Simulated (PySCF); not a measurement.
Species: [Mo(NMe)F5]2-, CH₃F₅MoN (charge -2 and doublet state).
Bonds: Mo1–N2, Mo1–F7, Mo1–F8, Mo1–F9, Mo1–F10, Mo1–F11, N2–C3. Hydrogens: H4, H5, H6 on C3.

Theory: PBE0-D3(BJ)/def2-SVP geometry optimisation, gas phase, def2 core potentials past Kr (PySCF 2.14.0).

**Question.** Give the optimised bond lengths and angles.

**Answer.** 
```tsv
bond	length (Å)
Mo1–N2	1.760
Mo1–F7	1.975
Mo1–F8 and 3 like bonds	1.976
N2–C3	1.387
C3–H4, C3–H5, C3–H6	1.120
```

Bonds in one row agree within 0.01 Å and their mean is given. A selection of angles:
```tsv
angle	degrees
N2–Mo1–F7	179.0
N2–Mo1–F8	96.2
F7–Mo1–F8	84.7
F7–Mo1–F9	84.3
F8–Mo1–F9	169.0
F8–Mo1–F10	89.2
Mo1–N2–C3	177.7
```

All 5 F–Mo bonds measure 1.975 to 1.977 Å. Mo1 (molybdenum bonded to 5 F and N) is distorted octahedral (the three widest angles are 179.0°, 169.0° and 169.0°, the others run from 84.3° to 96.2°).

Point group: near Cs, missed by 0.19 Å at most; the miss may be what the optimiser left on a soft mode. No PBE0-D3(BJ)/def2-SVP frequencies stand behind this structure, so it isn't proved a minimum. ⟨S²⟩ = 0.763 (exact for a doublet: 0.75). Whether so highly charged an anion holds all its electrons in the gas phase wasn't checked; a finite basis holds them in any case. The ion is multiply charged and computed without counter-ions or solvent. The geometry's basis has no diffuse functions, a weakness for an anion.

Neither the SCF state along the optimisation nor the shape of the open-shell metal species was proved the lowest: other solutions of the same spin, or a structure of lower symmetry, can lie below.

Timing: the PBE0-D3(BJ)/def2-SVP geometry optimisation behind this (11 atoms in its input) took 3 min on one thread (processor not recorded).
